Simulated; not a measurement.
Consider the formal exchange of groups at the Al–N bond: `C[O][Al]([NH2])[NH2]` + SiH₄ → `C[O][Al]([NH2])[SiH3]` + NH₃.

Isolated molecules relaxed with PBE0-D4/def2-TZVP; ΔE leaves out vibrations. CCSD(T)/CBS is the MP2 limit (def2-TZVPP, def2-QZVPP) plus CCSD(T) − MP2 in def2-TZVPP, frozen cores. This one scheme is used for every species. Functionals use def2-TZVPP. Each species was taken in one conformer, which may not be the lowest.

| level | ΔE (eV) |
| --- | --- |
| PBE-D4 | 0.52 |
| CCSD/def2-TZVPP | 0.77 |

(1) What does CCSD(T)/CBS give? (Best estimate.)

Largest T1 diagnostic among the species: 0.013.

Answers

(1) The calculation gave: +0.75 eV. The listed levels differ from it by -0.23, 0.02 eV.

In def2-TZVPP, CCSD(T) changes the Hartree–Fock value by −0.20 eV (the triples alone add −0.03 eV) and MP2 changes it by −0.11 eV. From PBE to PBE0 (25 % exact exchange), in def2-TZVPP and without D4, ΔE moves by +0.07 eV.

CCSD(T)/CBS has its own doubt, a few kJ/mol and more with outer-core shells, so smaller differences from it don't rank the levels.

Wall-clock times of runs on species here (4 to 13 atoms): PBE0-D4/def2-TZVPP single point (4 runs), 0.45 to 4.1 s each; CCSD(T)/def2-TZVPP single point (4 runs), 1 s to 4.2 min each. They ran on 2 to 4 threads of AMD EPYC 7R13 or Arm Neoverse V1 (where recorded). Some hosts were shared, so the times are rough. The program was a development build.
